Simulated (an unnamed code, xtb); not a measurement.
One start relaxed at several levels (xtb for GFN2-xTB, else the unnamed code in def2-TZVP; the unnamed code runs restricted): CH9NSi2 (intended: SMILES [SiH3]CN[SiH3]), torsions set: Si1-C2-N3-Si4 = -120 deg, H5-Si1-C2-N3 = 120 deg, C2-N3-Si4-H11 = -120 deg.

```xyz
13

Si    -1.6300     0.6351    -0.9343
C     -0.5214    -0.6970    -0.2293
N      0.0741    -0.2313     1.0224
Si     1.8654    -0.2259     0.8704
H     -1.1414     1.0226    -2.2658
H     -3.0029     0.1206    -1.0450
H     -1.6139     1.8063    -0.0454
H      0.2658    -0.9362    -0.9787
H     -1.1528    -1.5947    -0.0504
H     -0.2101     0.7650     1.1672
H      2.4492    -1.1207     1.8810
H      2.2495    -0.6836    -0.4736
H      2.3684     1.1395     1.0813
```
Charge 0, spin multiplicity 1.

Bonds are judged by distance (1.2 times the sum of covalent radii, 1.32 for bridging hydrogen, 1.5 where pieces are held stiffly; atoms across a flat four-ring of two O, N, S or halogen bridges, and doubly bridged s-block atoms, are not joined).

```csv
level,first stationary point,lowering from it (kcal/mol),final structure,point group,C–N bonds (Å),C–Si bonds (Å),N–Si bonds (Å),lowest mode (cm⁻¹),"rough cost (core-s, shared machine)"
GFN2-xTB,minimum,0.0,same bonds,C1,1.451,1.906,1.717,57,-
PBE,minimum,0.0,same bonds,C1,1.465,1.900,1.735,55,300
PBE0,minimum,0.0,same bonds,C1,___,___,___,55,500
```

Estimate the withheld PBE0 entries.


- PBE0, C–N bonds (Å): 1.454
- PBE0, C–Si bonds (Å): 1.887
- PBE0, N–Si bonds (Å): 1.720

GFN2-xTB: Another start of this set ends 0.30 kcal/mol lower at this level (same bonds; that end against this one: another conformation, Si–C–N–Si torsions 91° against 153°; C1).
